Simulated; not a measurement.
Someone proposes this structure and relaxes it. H9Si4 (intended: SMILES [SiH2][SiH]([SiH3])[SiH3]), bond Si4-H11 stretched by 1.4 A.

```xyz
13

Si     0.0747     2.5343     0.1059
Si     0.0036     0.3311    -0.5269
Si    -1.8246    -0.9923     0.0821
Si     2.0248    -0.7188    -0.0527
H     -0.6694     3.5855    -0.5964
H     -0.1025     2.8713     1.5226
H     -0.0684     0.4471    -2.0079
H     -2.4016    -1.8007    -0.9965
H     -2.9126    -0.1475     0.5897
H     -1.4709    -1.9146     1.1661
H      1.6652    -3.3523     1.0170
H      2.8731    -0.8723    -1.2356
H      2.8085     0.0295     0.9328
```
Charge 0, spin multiplicity 2.

Q: Where does a relaxation with B3LYP (VWN5)/def2-TZVP, unrestricted take it?

A: After 24 energy evaluations the energy has fallen by 3.60 eV and the intended bonds are there. Against the start: Newly counted as bonds: Si4–H11 (2.87 → 1.48 Å). The end point (C1): minimum.

Final geometry:
```xyz
13

Si     0.1768     2.4319     0.0430
Si     0.0284     0.2056    -0.6549
Si    -1.8819    -0.8538     0.2393
Si     1.9930    -0.9594    -0.0830
H     -0.9744     3.2785    -0.3704
H      0.3867     2.5782     1.5080
H     -0.0985     0.2117    -2.1389
H     -1.9886    -2.2544    -0.2441
H     -3.1088    -0.1200    -0.1575
H     -1.7961    -0.8707     1.7205
H      1.8985    -2.3752    -0.5185
H      3.1755    -0.3403    -0.7308
H      2.1892    -0.9317     1.3877
```

At the end point <S²> = 0.75. Bonds are judged by distance (1.2 times the sum of covalent radii, 1.32 for bridging hydrogen, 1.5 where pieces are held stiffly; atoms across a flat four-ring of two O, N, S or halogen bridges, and doubly bridged s-block atoms, are not joined).
